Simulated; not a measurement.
`[NH2][AlH][CH2][SiH3]` + H₂O → `[NH2][AlH][OH]` + `C[SiH3]`  (formal hydrolysis of the Al–C bond)

Isolated molecules relaxed with PBE0-D4/def2-TZVP; ΔE leaves out vibrations. CCSD(T)/CBS is the MP2 limit (def2-TZVPP, def2-QZVPP) plus CCSD(T) − MP2 in def2-TZVPP, frozen cores. This one scheme is used for every species. DFT in def2-TZVPP. B3LYP here is the variant with VWN-RPA as its local correlation; programs differ in this. Each species was taken in one conformer, which may not be the lowest.

CCSD(T)/CBS gives -1.26 eV.

Problem. Another level gave -1.25 eV. Which?
A. PBE/def2-TZVPP
B. B3LYP/def2-TZVPP
C. r2SCAN0/def2-TZVPP
D. PBE0-D4/def2-TZVPP

Solution. A. PBE -1.25, PBE0-D4 -1.21, r2SCAN0 -1.32, B3LYP -1.41 eV.

Largest T1 diagnostic among the species: 0.011.

At CCSD(T), def2-SVP lies −0.06 eV from the extrapolated value and def2-TZVPP −0.02 eV. Leaving LDA and LC-ωPBE aside and taking each functional with its dispersion term where it has one, the values, not all of them listed here, spread over 0.20 eV, from B2PLYP to revPBE-D4. LDA lies +0.04 eV from PBE without D4.

CCSD(T)/CBS has its own doubt, a few kJ/mol and more with outer-core shells, so smaller differences from it don't rank the levels.

Wall times of runs on species here (3 to 12 atoms): CCSD(T)/def2-SVP single point (4 runs), 0.15 to 4.8 s each; PBE0-D4/def2-TZVP vibrational analysis (4 runs), 0.8 s to 2.4 min each. They ran on 2 to 4 threads of Arm Neoverse V2 or virtual AMD Turin (where recorded). Some hosts were shared with other jobs. The program was a development build.
